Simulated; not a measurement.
Consider the redistribution: `C=[CH][Al]([F])[F]` + `C[SiH2][SnH2][F]` → `C[SiH2][Al]([F])[F]` + `C=[CH][SnH2][F]`.

Computed with an electronic-structure code on PBE0-D4/def2-TZVP structures; ΔE is electronic, products minus reactants. CCSD(T)/CBS adds triple-zeta CCSD(T) − MP2 to the extrapolated MP2 energy (def2 sets, frozen cores). Functionals use def2-TZVPP. B3LYP here is the variant with VWN-RPA as its local correlation; programs differ in this. def2 core potentials past Kr. For Sn outer-core shells are correlated without core-valence functions, which leaves a few kJ/mol of doubt a bond. Each species was taken in one conformer, which may not be the lowest.

| level | ΔE (kJ/mol) |
| --- | --- |
| PBE-D4 | 42.9 |
| B3LYP-D4 | 49.3 |
| B2PLYP | 46.7 |
| PBE0 | 44.2 |
| MP2/def2-TZVPP | 45.2 |
| CCSD/def2-TZVPP | 42.5 |
| SCS-MP2/def2-QZVPP | 45.4 |
| MP2/CBS(def2) | 48.6 |

**Question.** What does CCSD(T)/CBS give? (An estimate is asked.)

**Answer.** The calculation gave: +44.5 kJ/mol. The listed levels differ from it by -1.6, 4.8, 2.2, -0.3, 0.7, -2.0, 0.9, 4.1 kJ/mol.

Largest T1 diagnostic among the species: 0.013.

In def2-TZVPP, CCSD(T) changes the Hartree–Fock value by −7.5 kJ/mol (the triples alone add −1.4 kJ/mol) and MP2 changes it by −3.5 kJ/mol.

CCSD(T)/CBS has its own doubt, a few kJ/mol and more with outer-core shells, so smaller differences from it don't rank the levels.

Wall times of runs on species here (8 to 11 atoms): PBE-D4/def2-TZVPP single point (4 runs), 0.7 to 2.9 s each; B3LYP-D4/def2-TZVPP single point (4 runs), 1.1 to 4.3 s each; PBE0-D4/def2-TZVP relaxation (4 runs), 10 to 29 s each; PBE0-D4/def2-TZVP vibrational analysis (2 runs), 35 s to 1.9 min each. They ran on 2 to 4 threads of AMD EPYC 9R45 or Arm Neoverse V1 (where recorded). Some hosts were shared, and the program was a development build.
